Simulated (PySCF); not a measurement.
# Simulated absorption spectrum

C₄H₅F₃.
Cartesian coordinates in Å at the PBE0-D3(BJ)/def2-SVP level; atoms count from 1:
```xyz
12
C4H5F3 angstrom
F      1.2129   -0.2121    1.5317
C      1.3195   -0.5011    0.2269
F      2.3884    0.1530   -0.2396
F      1.5861   -1.8086    0.1294
C      0.0830   -0.1381   -0.5268
C     -1.2557   -0.2764    0.1312
C     -0.6912    1.0834   -0.1377
H      0.1673   -0.3846   -1.5886
H     -1.2754   -0.6208    1.1679
H     -2.0807   -0.6377   -0.4866
H     -0.3270    1.6566    0.7183
H     -1.1187    1.6849   -0.9428
```

Theory: TDDFT CAM-B3LYP/def2-SVPD, vertical, gas phase, core orbitals frozen in the response (PySCF 2.14.0, density-fitted response routines).

Computed states:

```
state  E (eV)       f
   S1    8.77  0.0019
   S2    8.80  0.0002
   S3    9.34   0.012
   S4    9.37  0.0055
   S5    9.55   0.067
   S6    9.56   0.048
   S7    9.94   0.011
   S8   10.01   0.021
   S9   10.31   0.013
  S10   10.54   0.044
```

Broadening: Gaussians 0.25 eV wide at half height, area fixed by f = 4.319×10⁻⁹ ∫ε dν̃. The cross-section is σ = 3.8235×10⁻²¹ ε cm², given in Mb (10⁻¹⁸ cm²). The width is an assumption, not a result. The curve ends short of the highest state used, and states not computed would add to its high-energy end.

Task: What does the envelope look like, and where are its maxima?

Result: 
```csv
λ (nm),σ (Mb)
124.8,11.37
125.2,9.63
125.6,7.84
126.0,6.54
126.5,6.44
126.9,8.16
127.3,11.84
127.7,17.52
128.1,24.80
128.5,32.80
129.0,41.83
129.4,46.66
129.8,48.36
130.2,46.75
130.6,42.38
131.0,36.32
131.5,28.12
131.9,22.15
132.3,17.19
132.7,13.29
133.1,10.26
133.6,7.36
134.0,5.52
134.4,4.01
134.8,2.80
135.2,1.86
135.6,1.17
136.1,0.62
136.5,0.35
136.9,0.20
137.3,0.13
137.7,0.12
138.1,0.15
138.6,0.23
139.0,0.32
139.4,0.43
139.8,0.56
140.2,0.68
140.6,0.77
141.1,0.85
141.5,0.86
141.9,0.82
142.3,0.75
142.7,0.64
143.2,0.50
143.6,0.38
144.0,0.28
144.4,0.20
144.8,0.13
145.2,0.08
145.7,0.04
146.1,0.02
146.5,0.01
146.9,0.01
147.3,0.00
147.7,0.00
```

Maxima: 141 nm (8.77 eV), ε about 220, made up of S1 (92%); 130 nm (9.55 eV), ε about 13000, made up of S5 (57%) and S6 (40%) (ε in L mol⁻¹ cm⁻¹; maxima over ε = 5, shares over 10%). At its high-energy end, 9.94 eV, the curve is still rising (ε about 3000, from S7 and S8).

Task: What would ε be at 9.55 eV, the highest of these maxima, with half the width (0.125 eV)?

Result: About 24400 L mol⁻¹ cm⁻¹ against 12600, a factor of about 1.9; a lone state at its own centre would give exactly 2.

Task: Coming from long wavelengths, where does ε first pass 100 L mol⁻¹ cm⁻¹?

Result: At about 144 nm (8.63 eV), 0.13 eV below S1.

The vertical ionisation energy (ΔSCF) is 11.66 eV, 1.13 eV above S10.

Time and hardware: the TDDFT CAM-B3LYP/def2-SVPD run behind this (12 atoms in its input) took 92 s of wall time on one thread (processor not recorded).
